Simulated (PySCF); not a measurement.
Calculation: PBE-D3(BJ)/def2-TZVP // r2SCAN-D4/def2-TZVP (PySCF).

```python
import json, numpy as np
from pyscf import gto, dft
from fastk import lowrank_exchange
atoms = """
O      0.000199     0.010951    -1.188808
Si    -1.180857    -0.047333    -0.000634
O     -0.000218    -0.010483     1.188811
Si     1.180853     0.047454     0.000634
H     -2.067610     1.136477     0.009884
H     -1.969309    -1.298790    -0.012054
H      1.969874     1.298520     0.012053
H      2.067070    -1.136795    -0.009886
"""
def scf(charge, spin, dm0=None):
    mol = gto.M(atom=atoms, basis='def2-tzvp', ecp={}, charge=charge, spin=spin, verbose=4, max_memory=3780)
    mf = dft.KS(mol, xc='pbe').density_fit(auxbasis="def2-universal-jkfit")
    mf.disp = 'd3bj'
    mf.grids.level = 3
    mf.conv_tol = 1e-8
    mf.max_cycle = 60
    mf.kernel(dm0)
    if not mf.converged:
        mf = mf.newton().run(mf.mo_coeff, mf.mo_occ).undo_soscf()
    return mf
mf = scf(0, 0)
lowrank_exchange(mf)  # same exchange matrices as the stock routine, built faster for response steps
e, occ = np.ravel(mf.mo_energy), np.ravel(mf.mo_occ)
ev = 27.211386245988
occupied, empty = np.sort(e[occ > 0]) * ev, np.sort(e[occ == 0]) * ev
print("highest occupied levels (eV):", np.round(occupied[-6:], 3))
print("lowest empty levels (eV):", np.round(empty[:6], 3))
res = dict(converged=bool(mf.converged), energy=mf.e_tot, dispersion=float(mf.get_dispersion()) if mf.do_disp() else 0.0, nlc=bool(mf.do_nlc()), nao=mf.mol.nao, cycles=mf.cycles,
           occupied=occupied[-8:].tolist(), empty=empty[:8].tolist(), dipole=mf.dip_moment().tolist(), s2=float(mf.spin_square()[0]),
           mulliken=mf.mulliken_pop(verbose=3)[1].tolist(), meta_lowdin=mf.mulliken_meta(verbose=3)[1].tolist())
mf.grids = dft.gen_grid.Grids(mf.mol).set(level=1).build()  # coarser grid for the response steps
for singlet, n in ((True, 6), (False, 3)):
    td = mf.TDA(); td.singlet = singlet; td.nstates = n; td.conv_tol = 1e-4; td.kernel(); td.analyze(verbose=3)
    res["singlets" if singlet else "triplets"] = dict(e=(td.e * ev).tolist(), converged=np.ravel(td.converged).tolist(), f=td.oscillator_strength().tolist() if singlet else None)
dm = mf.make_rdm1()
res["vertical"] = []
for charge, spin in [(1, 1)]:
    ion = scf(charge, spin, np.array([dm / 2, dm / 2]) if dm.ndim == 2 else dm.sum(0))
    res["vertical"].append(dict(charge=charge, spin=spin, energy=ion.e_tot, converged=bool(ion.converged), s2=float(ion.spin_square()[0]), homo=float(np.ravel(ion.mo_energy)[np.ravel(ion.mo_occ) > 0].max() * ev)))
json.dump(res, open("result.json", "w"))
```

Output (fastk is a local helper that only speeds up exchange builds; the second block of atomic charges is the meta-Löwdin one):

```
nuclear repulsion = 241.973087530315
number of shells = 64
number of NR pGTOs = 250
number of NR cGTOs = 160
basis = def2-tzvp
ecp = {}

******** <class 'pyscf.df.df_jk.DFRKS'> ********
method = DFRKS
initial guess = minao
damping factor = 0
level_shift factor = 0
DIIS = <class 'pyscf.scf.diis.CDIIS'>
diis_start_cycle = 1
diis_space = 8
diis_damp = 0
SCF conv_tol = 1e-08
SCF conv_tol_grad = None
SCF max_cycles = 60
direct_scf = False
XC library pyscf.dft.libxc version 7.1.2
    S. Lehtola, C. Steigemann, M. J. T. Oliveira, and M. A. L. Marques,  SoftwareX 7, 1–5 (2018)
XC functionals = pbe
    J. P. Perdew, K. Burke, and M. Ernzerhof,  Phys. Rev. Lett. 77, 3865 (1996)
    J. P. Perdew, K. Burke, and M. Ernzerhof,  Phys. Rev. Lett. 78, 1396 (1997)
    J. P. Perdew, K. Burke, and M. Ernzerhof,  Phys. Rev. Lett. 77, 3865 (1996)
    J. P. Perdew, K. Burke, and M. Ernzerhof,  Phys. Rev. Lett. 78, 1396 (1997)
radial grids:
    Treutler-Ahlrichs [JCP 102, 346 (1995); DOI:10.1063/1.469408] (M4) radial grids

becke partition: Becke, JCP 88, 2547 (1988); DOI:10.1063/1.454033
grids dens level: 3
symmetrized grids: False
small_rho_cutoff = 0
Initial guess from minao.
tot grids = 105760
Calc dispersion correction with DFTD3.
Parameters: xc=pbe, version=d3bj, atm=False
init E= -731.999724759903
  HOMO = -0.332763214798248  LUMO = -0.0858352442258378  gap/eV = 6.71925
cycle= 1 E= -731.35803492653  delta_E= 0.642  |g|=  1.2  |ddm|=  2.4
  HOMO = -0.0646650315151306  LUMO = -0.0332561806486608  gap/eV = 0.85468
cycle= 2 E= -730.011737842533  delta_E= 1.35  |g|= 2.78  |ddm|= 2.44
  HOMO = -0.271633929640046  LUMO = -0.0623630257295673  gap/eV = 5.69455
cycle= 3 E= -731.601665872954  delta_E= -1.59  |g|= 0.146  |ddm|= 2.05
  HOMO = -0.265137627359228  LUMO = -0.054383079819047  gap/eV = 5.73492
cycle= 4 E= -731.606384309886  delta_E= -0.00472  |g|= 0.0604  |ddm|= 0.191
  HOMO = -0.267847701733566  LUMO = -0.0577023965932071  gap/eV = 5.71835
cycle= 5 E= -731.607170877575  delta_E= -0.000787  |g|= 0.0133  |ddm|= 0.0659
  HOMO = -0.26674863123109  LUMO = -0.05674828476009  gap/eV = 5.71440
cycle= 6 E= -731.607207645485  delta_E= -3.68e-05  |g|= 0.00201  |ddm|= 0.012
  HOMO = -0.266954511210287  LUMO = -0.0568502860457869  gap/eV = 5.71723
cycle= 7 E= -731.607208474075  delta_E= -8.29e-07  |g|= 0.000235  |ddm|= 0.00166
  HOMO = -0.266984783009134  LUMO = -0.0568726991206105  gap/eV = 5.71744
cycle= 8 E= -731.607208484497  delta_E= -1.04e-08  |g|= 3.3e-05  |ddm|= 0.000174
  HOMO = -0.266982779038391  LUMO = -0.0568704416575514  gap/eV = 5.71745
cycle= 9 E= -731.607208484855  delta_E= -3.58e-10  |g|= 8.86e-06  |ddm|= 3.33e-05
  HOMO = -0.266982375654576  LUMO = -0.0568702676774251  gap/eV = 5.71744
Extra cycle  E= -731.607208484779  delta_E= 7.58e-11  |g|= 2.27e-05  |ddm|= 1.53e-05
converged SCF energy = -731.607208484779
highest occupied levels (eV): [-10.668  -9.124  -8.739  -7.924  -7.837  -7.265]
lowest empty levels (eV): [-1.548 -0.302  0.029  0.785  0.848  1.35 ]
Calc dispersion correction with DFTD3.
Parameters: xc=pbe, version=d3bj, atm=False
Dipole moment(X, Y, Z, Debye):  0.00000,  0.00009,  0.00008
 ** Mulliken atomic charges  **
charge of    0O =     -0.39523
charge of    1Si =      0.45999
charge of    2O =     -0.39521
charge of    3Si =      0.45999
charge of    4H =     -0.03239
charge of    5H =     -0.03238
charge of    6H =     -0.03237
charge of    7H =     -0.03239
 ** Mulliken atomic charges  **
charge of    0O =     -0.80155
charge of    1Si =      1.02122
charge of    2O =     -0.80153
charge of    3Si =      1.02122
charge of    4H =     -0.10983
charge of    5H =     -0.10985
charge of    6H =     -0.10983
charge of    7H =     -0.10985
tot grids = 33072

******** <class 'pyscf.tdscf.rks.TDA'> for <class 'pyscf.df.df_jk.DFRKS'> ********
nstates = 6 singlet
deg_eia_thresh = 1.000e-03
wfnsym = None
conv_tol = 0.0001
eigh lindep = 1e-12
eigh level_shift = 0
eigh max_cycle = 100

Excitation energies (eV)
[5.79351191 6.40288023 6.46296356 6.99452133 7.24853441 7.43199508]

** Singlet excitation energies and oscillator strengths **
Excited State   1:      5.79351 eV    214.01 nm  f=0.0000
Excited State   2:      6.40288 eV    193.64 nm  f=0.0000
Excited State   3:      6.46296 eV    191.84 nm  f=0.0095
Excited State   4:      6.99452 eV    177.26 nm  f=0.0071
Excited State   5:      7.24853 eV    171.05 nm  f=0.0000
Excited State   6:      7.43200 eV    166.82 nm  f=0.0000

******** <class 'pyscf.tdscf.rks.TDA'> for <class 'pyscf.df.df_jk.DFRKS'> ********
nstates = 3 triplet
deg_eia_thresh = 1.000e-03
wfnsym = None
conv_tol = 0.0001
eigh lindep = 1e-12
eigh level_shift = 0
eigh max_cycle = 100

Excitation energies (eV)
[5.55185923 6.20894263 6.27201879]

** Triplet excitation energies and oscillator strengths **
Excited State   1:      5.55186 eV    223.32 nm  f=0.0000
Excited State   2:      6.20894 eV    199.69 nm  f=0.0000
Excited State   3:      6.27202 eV    197.68 nm  f=0.0000

nuclear repulsion = 241.973087530315
number of shells = 64
number of NR pGTOs = 250
number of NR cGTOs = 160
basis = def2-tzvp
ecp = {}

******** <class 'pyscf.df.df_jk.DFUKS'> ********
method = DFUKS
initial guess = minao
damping factor = 0
level_shift factor = 0
DIIS = <class 'pyscf.scf.diis.CDIIS'>
diis_start_cycle = 1
diis_space = 8
diis_damp = 0
SCF conv_tol = 1e-08
SCF conv_tol_grad = None
SCF max_cycles = 60
direct_scf = False
number electrons alpha = 24  beta = 23
XC library pyscf.dft.libxc version 7.1.2
    S. Lehtola, C. Steigemann, M. J. T. Oliveira, and M. A. L. Marques,  SoftwareX 7, 1–5 (2018)
XC functionals = pbe
    J. P. Perdew, K. Burke, and M. Ernzerhof,  Phys. Rev. Lett. 77, 3865 (1996)
    J. P. Perdew, K. Burke, and M. Ernzerhof,  Phys. Rev. Lett. 78, 1396 (1997)
    J. P. Perdew, K. Burke, and M. Ernzerhof,  Phys. Rev. Lett. 77, 3865 (1996)
    J. P. Perdew, K. Burke, and M. Ernzerhof,  Phys. Rev. Lett. 78, 1396 (1997)
radial grids:
    Treutler-Ahlrichs [JCP 102, 346 (1995); DOI:10.1063/1.469408] (M4) radial grids

becke partition: Becke, JCP 88, 2547 (1988); DOI:10.1063/1.454033
grids dens level: 3
symmetrized grids: False
small_rho_cutoff = 0
tot grids = 105760
Calc dispersion correction with DFTD3.
Parameters: xc=pbe, version=d3bj, atm=False
init E= -731.607208484779
  alpha nocc = 24  HOMO = -0.26698225193341  LUMO = -0.0568702277552617
  beta  nocc = 23  HOMO = -0.288009746569546  LUMO = -0.266982251933406

WARN: HOMO -0.26698225193341 >= LUMO -0.266982251933406

cycle= 1 E= -731.210230158513  delta_E= 0.397  |g|= 0.182  |ddm|= 0.434
  alpha nocc = 24  HOMO = -0.544910375117267  LUMO = -0.286862269602231
  beta  nocc = 23  HOMO = -0.562281498908413  LUMO = -0.524360226667958
  HOMO = -0.544910375117  LUMO = -0.524360226668  gap/eV = 0.55920
cycle= 2 E= -731.183500755162  delta_E= 0.0267  |g|= 0.347  |ddm|= 0.425
  alpha nocc = 24  HOMO = -0.520708505446355  LUMO = -0.271866994123371
  beta  nocc = 23  HOMO = -0.520891318796033  LUMO = -0.498982519574912
  HOMO = -0.520708505446  LUMO = -0.498982519575  gap/eV = 0.59119
cycle= 3 E= -731.229266952893  delta_E= -0.0458  |g|= 0.0611  |ddm|= 0.188
  alpha nocc = 24  HOMO = -0.510957444739567  LUMO = -0.261991343692941
  beta  nocc = 23  HOMO = -0.518056079281216  LUMO = -0.487951294031965
  HOMO = -0.51095744474  LUMO = -0.487951294032  gap/eV = 0.62603
cycle= 4 E= -731.230971921632  delta_E= -0.0017  |g|= 0.018  |ddm|= 0.0603
  alpha nocc = 24  HOMO = -0.509969795202206  LUMO = -0.262039307231646
  beta  nocc = 23  HOMO = -0.516998994065537  LUMO = -0.486309744983528
  HOMO = -0.509969795202  LUMO = -0.486309744984  gap/eV = 0.64382
cycle= 5 E= -731.231028173083  delta_E= -5.63e-05  |g|= 0.0115  |ddm|= 0.0151
  alpha nocc = 24  HOMO = -0.509988185971735  LUMO = -0.262072930881331
  beta  nocc = 23  HOMO = -0.516589504904445  LUMO = -0.486177917984793
  HOMO = -0.509988185972  LUMO = -0.486177917985  gap/eV = 0.64791
cycle= 6 E= -731.230981284263  delta_E= 4.69e-05  |g|= 0.0156  |ddm|= 0.018
  alpha nocc = 24  HOMO = -0.510089046414775  LUMO = -0.26213407305319
  beta  nocc = 23  HOMO = -0.515978263473025  LUMO = -0.48601412506558
  HOMO = -0.510089046415  LUMO = -0.486014125066  gap/eV = 0.65511
cycle= 7 E= -731.231092049739  delta_E= -0.000111  |g|= 0.00134  |ddm|= 0.0112
  alpha nocc = 24  HOMO = -0.510212628716104  LUMO = -0.262215459060378
  beta  nocc = 23  HOMO = -0.516212069349239  LUMO = -0.486010204613559
  HOMO = -0.510212628716  LUMO = -0.486010204614  gap/eV = 0.65858
cycle= 8 E= -731.23109316009  delta_E= -1.11e-06  |g|= 0.000175  |ddm|= 0.0012
  alpha nocc = 24  HOMO = -0.510233014541982  LUMO = -0.262234727979923
  beta  nocc = 23  HOMO = -0.516207431732082  LUMO = -0.486007057530293
  HOMO = -0.510233014542  LUMO = -0.48600705753  gap/eV = 0.65922
cycle= 9 E= -731.231093177729  delta_E= -1.76e-08  |g|= 6.13e-05  |ddm|= 0.000219
  alpha nocc = 24  HOMO = -0.510233563627646  LUMO = -0.262236182768383
  beta  nocc = 23  HOMO = -0.516200515464553  LUMO = -0.486005933070203
  HOMO = -0.510233563628  LUMO = -0.48600593307  gap/eV = 0.65927
cycle= 10 E= -731.231093171053  delta_E= 6.68e-09  |g|= 8.64e-05  |ddm|= 0.000144
  alpha nocc = 24  HOMO = -0.510232621252229  LUMO = -0.262236555258731
  beta  nocc = 23  HOMO = -0.516197908273425  LUMO = -0.486004949310732
  HOMO = -0.510232621252  LUMO = -0.486004949311  gap/eV = 0.65927
Extra cycle  E= -731.231093067523  delta_E= 1.04e-07  |g|= 0.000301  |ddm|= 0.000454
SCF not converged.
SCF energy = -731.231093067523 after 60 cycles  <S^2> = 0.75300365  2S+1 = 2.0030014

******** <class 'pyscf.soscf.newton_ah.SecondOrderDFUKS'> ********
method = SecondOrderDFUKS
initial guess = minao
damping factor = 0
level_shift factor = 0
DIIS = <class 'pyscf.scf.diis.CDIIS'>
diis_start_cycle = 1
diis_space = 8
diis_damp = 0
SCF conv_tol = 1e-08
SCF conv_tol_grad = None
SCF max_cycles = 60
direct_scf = False
number electrons alpha = 24  beta = 23
XC library pyscf.dft.libxc version 7.1.2
    S. Lehtola, C. Steigemann, M. J. T. Oliveira, and M. A. L. Marques,  SoftwareX 7, 1–5 (2018)
XC functionals = pbe
    J. P. Perdew, K. Burke, and M. Ernzerhof,  Phys. Rev. Lett. 77, 3865 (1996)
    J. P. Perdew, K. Burke, and M. Ernzerhof,  Phys. Rev. Lett. 78, 1396 (1997)
    J. P. Perdew, K. Burke, and M. Ernzerhof,  Phys. Rev. Lett. 77, 3865 (1996)
    J. P. Perdew, K. Burke, and M. Ernzerhof,  Phys. Rev. Lett. 78, 1396 (1997)
radial grids:
    Treutler-Ahlrichs [JCP 102, 346 (1995); DOI:10.1063/1.469408] (M4) radial grids

becke partition: Becke, JCP 88, 2547 (1988); DOI:10.1063/1.454033
grids dens level: 3
symmetrized grids: False
small_rho_cutoff = 0
******** <class 'pyscf.df.df_jk.DFUKS'> Newton solver flags ********
SCF tol = 1e-08
conv_tol_grad = None
max. SCF cycles = 60
direct_scf = False
max_cycle_inner = 12
max_stepsize = 0.05
ah_start_tol = 1e+09
ah_level_shift = 0
ah_conv_tol = 1e-12
ah_lindep = 1e-14
ah_start_cycle = 1
ah_max_cycle = 40
ah_grad_trust_region = 2.5
kf_interval = 4
kf_trust_region = 5
canonicalization = True
Set conv_tol_grad to 0.0001
  alpha nocc = 24  HOMO = -0.510234264535617  LUMO = -0.262236841306827
  beta  nocc = 23  HOMO = -0.516204893746534  LUMO = -0.486006554886017
  HOMO = -0.510234264536  LUMO = -0.486006554886  gap/eV = 0.65927
Initial guess E= -731.231093067523  |g|= 0.000301075
macro= 0  E= -731.231093180205  delta_E= -1.12682e-07  |g|= 0.000301075  1 KF 4 JK
macro= 1  E= -731.231093180204  delta_E= 9.09495e-13  |g|= 1.78688e-05  1 KF 2 JK
Canonicalize SCF orbitals
macro X = 2  E=-731.231093180204  |g|= 1.78688e-05  total 3 KF 9 JK
converged SCF energy = -731.231093180204  <S^2> = 0.75300372  2S+1 = 2.0030015
```

Cost: around 80 core-seconds (rough).
